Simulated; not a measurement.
C₄H₁₃N₂Si, charge +1, singlet, at a GFN2-xTB geometry (a state made from the parent by changing its charge); PBE0/STO-3G run with an electronic-structure code.

Starting point, a job that works:

The program was given this input:
Input:
```yaml
crystal:
  periodic: [false, false, false]
  atoms:
    - {symbol: C, position_ang: [1.61334050, -1.27671137, 0.79868427]}
    - {symbol: N, position_ang: [1.47161817, -0.05566807, 0.01608865]}
    - {symbol: C, position_ang: [2.71427400, 0.32250311, -0.64415659]}
    - {symbol: Si, position_ang: [0.04592144, 0.80795579, -0.19279041]}
    - {symbol: N, position_ang: [-1.46903040, 0.10119801, -0.02695278]}
    - {symbol: C, position_ang: [-1.76083414, -1.31833640, -0.17946683]}
    - {symbol: C, position_ang: [-2.64667289, 0.86689119, 0.36034922]}
    - {symbol: H, position_ang: [0.70457595, -1.49434475, 1.35229669]}
    - {symbol: H, position_ang: [1.85157919, -2.12169857, 0.15053243]}
    - {symbol: H, position_ang: [2.43191909, -1.15227728, 1.50896601]}
    - {symbol: H, position_ang: [3.01117216, -0.45500019, -1.34997237]}
    - {symbol: H, position_ang: [2.60504527, 1.25889054, -1.18484993]}
    - {symbol: H, position_ang: [3.50655244, 0.43519622, 0.09668697]}
    - {symbol: H, position_ang: [0.12543545, 2.20694935, -0.52661132]}
    - {symbol: H, position_ang: [-2.57925454, -1.43998717, -0.89041271]}
    - {symbol: H, position_ang: [-0.89510681, -1.85791296, -0.55239757]}
    - {symbol: H, position_ang: [-2.07163929, -1.75010541, 0.77333825]}
    - {symbol: H, position_ang: [-2.42387508, 1.92867249, 0.42424943]}
    - {symbol: H, position_ang: [-3.00706896, 0.52719303, 1.33274607]}
    - {symbol: H, position_ang: [-3.44099423, 0.71825488, -0.37191775]}
basis:
  gaussian:
    orbitals: STO-3G
hamiltonian:
  xc: pbe0
total_charge: 1
```

It converges to -552.00126 Eh.

Edit:
```diff
   xc: pbe0
-total_charge: 1
+total_charge: 1.5
```

Task: What does the program do after this edit?

Result: The charge isn't a whole number. The program stops before any SCF cycle: `Error: invalid value for 'total_charge': a molecule in open space takes a whole number`.

Edit:
```diff
 total_charge: 1
+magnetization: {spin_polarized: true, initial_magnetization: 1}
```

Task: What happens when this is run?

Result: initial_magnetization was given the multiplicity, not the unpaired electrons. The program stops before any SCF cycle: `Error: a molecule whose nuclei and cores have a total charge of 65 cannot have a net charge of 1 together with 1 unpaired electrons`.

Edit:
Input:
```diff
   gaussian:
-    orbitals: STO-3G
+    orbitals_basis: STO-3G
 hamiltonian:
```

Task: What does the program do after this edit?

Result: A key is misspelt. The program stops before any SCF cycle: `Error: YAML parse error: error: line 26 column 5: unknown field 'orbitals_basis', expected one of orbitals, fitting, final_grid, nuclear_model, ghost_atoms, point_charges, symmetry_tolerance_ang, pivot_positions_ang, initial_orbitals, maximum_overlap, occupati`.

Edit:
Input:
```diff
 hamiltonian:
-  xc: pbe0
+  xc: peb0
 total_charge: 1
```

Task: Predict the outcome of the edited job.

Result: The functional is misspelt as peb0. The program stops before any SCF cycle: `Error: YAML parse error: error: line 28 column 7: hamiltonian.xc: unknown variant 'peb0', expected one of 'lda', 'lda-pw', 'pw92', 'pbe', 'pbesol', 'rpbe', 'revpbe', 'blyp', 'pbe0', 'revpbe0', 'b3lyp', 'b3lyp5', 'hse06', 'wpbeh', 'hiss', 'lc_wpbe', 'cam_b3lyp'`.

Edit:
```diff
   xc: pbe0
-total_charge: 1
+total_charge: 2
```

Task: What happens when this is run?

Result: The charge was typed as 2. The run ends without an error, but with the wrong result: -551.56832 Eh against -552.00126 Eh for the correct input (271.7 kcal/mol). Signs: <S^2> 0.75 in place of 0.00.
